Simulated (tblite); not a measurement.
C5H11O4P.
Geometry (GFN2-xTB, Å), atoms numbered from 1 in this order:
```xyz
21
C5H11O4P angstrom
C      2.9175    0.7997    0.3291
C      2.6597   -0.2827   -0.7035
O      1.3862   -0.8835   -0.5069
P      0.1022   -0.0192   -0.9182
O      0.3251    0.9333   -1.9923
O     -1.0231   -1.1436   -1.1328
C     -1.6451   -1.4335    0.1007
C     -1.6492   -0.1048    0.8815
C     -2.8603    0.7465    0.5276
O     -0.4656    0.5612    0.4853
H      2.8901    0.3825    1.3328
H      3.8882    1.2572    0.1574
H      2.1402    1.5572    0.2436
H      2.6969    0.1454   -1.7096
H      3.3813   -1.0995   -0.6211
H     -2.6523   -1.7995   -0.1038
H     -1.0690   -2.1948    0.6353
H     -1.5911   -0.2762    1.9615
H     -3.7697    0.2897    0.9092
H     -2.7479    1.7380    0.9577
H     -2.9229    0.8435   -0.5543
```

Calculated harmonic vibrations of the isolated species, GFN2-xTB (tblite), most abundant isotopes, no scaling. The method is semi-empirical: single wavenumbers can be off by several per cent or more. One conformer, not necessarily the lowest.

Harmonic wavenumbers (cm⁻¹): 35.7, 52.7, 68.9, 109.6, 186.4, 218.8, 236.8, 247.9, 315.6, 337.7, 378.6, 400.2, 448.7, 467.4, 576.4, 678.6, 736.3, 770.2, 791.4, 833.6, 868.7, 945.5, 949.0, 972.1, 1037.1, 1086.7, 1090.8, 1103.5, 1118.6, 1135.1, 1151.1, 1193.1, 1244.1, 1253.7, 1288.1, 1300.1, 1310.1, 1330.3, 1395.4, 1396.4, 1453.9, 1456.2, 1470.0, 1471.7, 1484.9, 1486.1, 2927.4, 2937.7, 2939.7, 2956.8, 2986.0, 3030.1, 3037.0, 3041.4, 3043.4, 3045.5, 3053.4.

A = 2280, B = 837.1, C = 802.9 MHz; mass 166.039 u (most abundant isotopes); point group C1, symmetry number 1.

Zero-point energy?

½Σν̃ = 36441 cm⁻¹ = 104.19 kcal/mol.

Entropy at 200 K, 1 bar (ideal gas, RRHO, classical rotation)?

Translation 39.27, rotation 28.54, vibration 23.19: S = 91.0 cal/(mol K).

And Cp and H(200 K) − H(0)?

Cp = 31.38 cal/(mol K), of which vibrations give 23.43 (their classical limit is 57 R = 113.3); H(200 K) − H(0) = 4.02 kcal/mol without the zero-point energy, 2.43 from vibrations.

How do the functions run with temperature in this model?

| T (K) | S (cal/(mol K)) | Cp (cal/(mol K)) | H − H(0) (kcal/mol) | G − H(0) (kcal/mol) | ln q(vib) |
| --- | --- | --- | --- | --- | --- |
| 50 | 61.6 | 14.4 | 0.55 | -2.53 | 0.89 |
| 100 | 73.4 | 20.4 | 1.42 | -5.92 | 2.45 |
| 298.15 | 105.5 | 42.3 | 7.63 | -23.84 | 8.51 |
| 373.15 | 115.9 | 50.7 | 11.12 | -32.15 | 10.73 |
| 500 | 132.6 | 63.2 | 18.37 | -47.92 | 14.44 |
| 750 | 161.8 | 80.6 | 36.53 | -84.82 | 21.50 |
| 1000 | 186.6 | 91.8 | 58.18 | -128.45 | 28.08 |

q(vib) and H(0) count from the zero-point level.

What must be added to the electronic energy to get the Gibbs energy at 200 K and 1 bar?

ZPE + [H(200 K) − H(0)] − T·S = 104.19 + 4.02 − 18.20 = 90.01 kcal/mol.

Hindered rotation and anharmonicity are outside this model. Other conformers, if any are populated, would add a mixing term that is left out. The structure is chiral; the term R ln 2 for an equal mix with its mirror image is left out.
